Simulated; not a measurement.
`[K][I]` + CH₃SH → `C[S][K]` + HI at 600 K and 1 bar (ligand exchange at a K–I bond).

Program: an electronic-structure code. Geometries: PBE0-D4/def2-TZVP. ΔE: electronic, gas phase. CBS: MP2 limit from def2 TZ/QZ plus the TZ coupled-cluster correction, frozen cores. This one scheme is used for every species. Elements past krypton have def2 core potentials. For I, K outer-core shells are correlated without core-valence functions, which leaves a few kJ/mol of doubt a bond. Scalar relativity is left out up to krypton.

| species | CCSD(T)/CBS energy (Eh) | H − E (kJ/mol) | S (J/(mol·K)) |
| --- | --- | --- | --- |
| `[K][I]` | -896.96383 | 22.5 | 284.3 |
| CH₃SH | -438.22835 | 152.3 | 296.8 |
| `C[S][K]` | -1037.10009 | 137.8 | 381.1 |
| HI | -298.03592 | 31.6 | 227.0 |

H − E and S are ideal-gas, rigid-rotor, harmonic terms from PBE0-D4/def2-TZVP. 1 Eh = 2625.50 kJ/mol, R = 8.31446 J/(mol·K).

Problem. By hand: ΔE, ΔH, ΔS and ΔG.

Solution. ΔE = (-1037.10009) + (-298.03592) − (-896.96383) − (-438.22835) = 0.05617 Eh = 147.5 kJ/mol. Δ(H − E) = 137.8 + 31.6 − 22.5 − 152.3 = -5.4, so ΔH = 142.1 kJ/mol. ΔS = 381.1 + 227.0 − 284.3 − 296.8 = 27.0 J/(mol·K). ΔG = 142.1 − 600 × (27.0)/1000 = 125.9 kJ/mol.

Problem. By hand: the equilibrium constant, and the temperature at which ΔG would vanish if ΔH and ΔS stayed fixed.

Solution. log₁₀ K = −ΔG/(RT ln 10) = -11.0. ΔG = 0 at ΔH/ΔS = 5263 K, far beyond where these terms or the molecules hold.

ΔH outweighs TΔS. A doubt of 5 kJ/mol in ΔE shifts log₁₀ K by 0.4 here. Modes under 60 cm⁻¹, often nearly free rotors, make the harmonic entropy too high. These are equilibria of isolated gas molecules and say nothing of rates. Largest T1 diagnostic: 0.009 (customary marks: 0.02 for closed shells, 0.045 for open ones).

Wall-clock times of runs on species here (2 to 6 atoms): PBE0-D4/def2-TZVP relaxation (4 runs), 2 to 29 s each; PBE0-D4/def2-TZVP vibrational analysis (4 runs), 3.6 to 90 s each. They ran on 2 to 4 threads of AMD EPYC 7R13 or Intel Xeon 6975P-C (where recorded). Some hosts were shared with other jobs. The program was a development build.
